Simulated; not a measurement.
Results of a calculation; reference values are marked as such.
I3+, 50 electrons, occupied as [Kr] 4d9.75 5s2 5p2 6s0.25 (fractional occupations, a model configuration).

Code: a radial shooting solver on a logarithmic mesh with Libxc functionals. Model: Dirac Kohn-Sham, PBE, spin-unpolarised, spherical densities, finite nucleus; open shells fill j = l - 1/2 first; Fermi nuclear charge, rms radius 4.75 fm.

Energy parts (hartree):
total: -7116.04571
kinetic: 7542.56746
electron-nucleus: -17230.37560
Hartree: 2752.18992
exchange-correlation: -180.42749

Orbitals (lengths in bohr, moments of r in powers of bohr; r(90%) holds 90 % of the orbital's charge):
| orbital | occ. | eigenvalue (hartree) | r(90%) | <r> | <r^2> | small-component weight |
|---|---|---|---|---|---|---|
| 1s1/2 | 2 | -1212.523 | 0.0490 | 0.02722 | 0.001005 | 3.81e-02 |
| 2s1/2 | 2 | -188.4012 | 0.181 | 0.1167 | 0.01613 | 8.15e-03 |
| 2p1/2 | 2 | -176.8537 | 0.162 | 0.09846 | 0.01193 | 8.18e-03 |
| 2p3/2 | 4 | -165.8753 | 0.169 | 0.1041 | 0.01322 | 7.76e-03 |
| 3s1/2 | 2 | -39.07808 | 0.461 | 0.3137 | 0.1126 | 2.41e-03 |
| 3p1/2 | 2 | -34.30296 | 0.457 | 0.3040 | 0.1074 | 2.36e-03 |
| 3p3/2 | 4 | -32.23651 | 0.473 | 0.3155 | 0.1155 | 2.24e-03 |
| 3d3/2 | 4 | -23.82349 | 0.450 | 0.2864 | 0.09718 | 2.12e-03 |
| 3d5/2 | 6 | -23.38891 | 0.455 | 0.2901 | 0.09953 | 2.09e-03 |
| 4s1/2 | 2 | -7.92353 | 1.06 | 0.7387 | 0.6165 | 6.92e-04 |
| 4p1/2 | 2 | -6.25418 | 1.13 | 0.7707 | 0.6768 | 6.30e-04 |
| 4p3/2 | 4 | -5.84957 | 1.17 | 0.7985 | 0.7262 | 5.95e-04 |
| 4d3/2 | 4 | -3.15999 | 1.38 | 0.9049 | 0.9557 | 4.56e-04 |
| 4d5/2 | 5.75 | -3.09583 | 1.39 | 0.9157 | 0.9786 | 4.47e-04 |
| 5s1/2 | 2 | -1.75687 | 2.60 | 1.812 | 3.679 | 1.41e-04 |
| 5p1/2 | 2 | -1.33973 | 2.95 | 2.041 | 4.686 | 1.12e-04 |
| 5p3/2 | 0 | -1.28451 | 3.05 | 2.110 | 5.003 | 1.05e-04 |
| 6s1/2 | 0.25 | -0.66724 | 5.50 | 3.912 | 17.01 | 4.04e-05 |

The highest occupied level is 6s1/2 at -18.156 eV. The configuration is held as typed, so some empty levels lie below it. Summed over all electrons, <r^2> = 37.92 bohr^2, which gives a Langevin (diamagnetic) susceptibility term of -30 x 10^-6 cm^3/mol. The electron density at the nucleus is 2.491e+05 e/bohr^3.

Timing: the calculation behind this needed 0.18 s of wall time on one thread (processor not recorded).
